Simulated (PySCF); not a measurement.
Spinor energies of Th⁶²⁺ (thorium, charge +62)

Start: [Ar] 3d10. Calculated with PySCF 2.14 in an even-tempered Gaussian basis (15 s from 20 bohr⁻², ratio 2.8; 13 p from 26 bohr⁻², ratio 2.8; 8 d from 26 bohr⁻², ratio 2.8; 3 f from 95 bohr⁻², ratio 3): generalised Hartree-Fock with the X2C-1e Hamiltonian and a Gaussian nucleus; one run each with spin-orbit coupling (SO) switched off, then screened by Boettger's factors.

```
spinor shell  electrons  ε, spin-free (eV)  ε, screened SO (eV)  weight of nominal j (screened SO)  rms radius, screened SO (bohr)
       1s1/2          2          -114236.3            -114172.6                              1.000                          0.0158
       2s1/2          2           -24436.2             -24417.4                              1.000                          0.0638
       2p1/2          2           -21127.3             -23667.0                              1.000                          0.0535
       2p3/2          4           -21127.3             -20211.6                              1.000                          0.0627
       3s1/2          2            -8827.0              -8821.8                              1.000                           0.160
       3p1/2          2            -7876.5              -8492.7                              1.000                           0.152
       3p3/2          4            -7876.5              -7648.6                              1.000                           0.170
       3d3/2          4            -7049.9              -7154.2                              1.000                           0.146
```

(1) Where does 3d5/2 lie, and what is the 3d spin-orbit splitting (screened SO)?

| quantity | spin-free | screened SO |
| --- | --- | --- |
| E (hartree) | -23080.45625 | -23149.43658 |
| M_J | 0 | 0 |
| ⟨J²⟩ | 0.000 | 0.000 |
| ⟨L²⟩ | 0.000 | 0.153 |
| ⟨S²⟩ | 0.000 | 0.153 |

Breit and QED terms are absent; they matter most for the inner s and p1/2 levels.

Densities and radii are taken from the X2C orbitals without a picture-change correction, which distorts them close to the nucleus.

Without spin-orbit coupling the j labels of p, d and f shells carry no meaning; the spin-free column gives the mean over the occupied spinors of each nl shell.

Results:

(1) At -6979.5 eV, 174.71 eV above 3d3/2.
